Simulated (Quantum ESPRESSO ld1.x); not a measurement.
Species: Cf IV. Configuration: [Rn] 5f8 6f1 (not the ground configuration).

Calculated with ld1.x of Quantum ESPRESSO 7.5: Dirac Kohn-Sham, PBEsol, spin-unpolarised, spherical densities, point nucleus; open shells fill j = l - 1/2 first.

Energy parts (eV):
part                    energy
total                  -900667
kinetic                1150465
electron-nucleus      -2365737
Hartree                 329039
exchange-correlation    -14434

Orbitals (lengths in bohr, moments of r in powers of bohr; r(90%) holds 90 % of the orbital's charge):
orbital  occ.  eigenvalue (eV)  r(90%)
1s1/2       2          -135451  0.0231
2s1/2       2         -25953.5  0.0813
2p1/2       2         -25065.5  0.0700
2p3/2       4         -19795.0  0.0848
3s1/2       2         -6709.89   0.198
3p1/2       2         -6308.51   0.190
3p3/2       4         -5073.88   0.217
3d3/2       4         -4459.00   0.193
3d5/2       6         -4218.50   0.201
4s1/2       2         -1799.50   0.413
4p1/2       2         -1615.86   0.415
4p3/2       4         -1283.67   0.468
4d3/2       4         -997.964   0.471
4d5/2       6         -938.445   0.486
4f5/2       6         -561.955   0.482
4f7/2       8         -545.640   0.489
5s1/2       2         -440.575   0.830
5p1/2       2         -365.989   0.864
5p3/2       4         -281.206   0.978
5d3/2       4         -173.014    1.10
5d5/2       6         -160.363    1.14
5f5/2       6         -42.5858    1.68
5f7/2       2         -40.7480    1.73
6s1/2       2         -92.7901    1.80
6p1/2       2         -69.9395    2.00
6p3/2       4         -55.1241    2.31
6f5/2       1         -11.5430    6.43
6f7/2       0         -11.4683    6.48

The highest occupied level is 6f5/2 at -11.543 eV. The density falls to 0.001 e/bohr^3 at r = 4.58 bohr. Summed over all electrons, <r^2> = 67.54 bohr^2, which gives a Langevin (diamagnetic) susceptibility term of -53.5 x 10^-6 cm^3/mol.

Cost: the run behind this needed 2.1 s of wall time on one thread (processor not recorded).
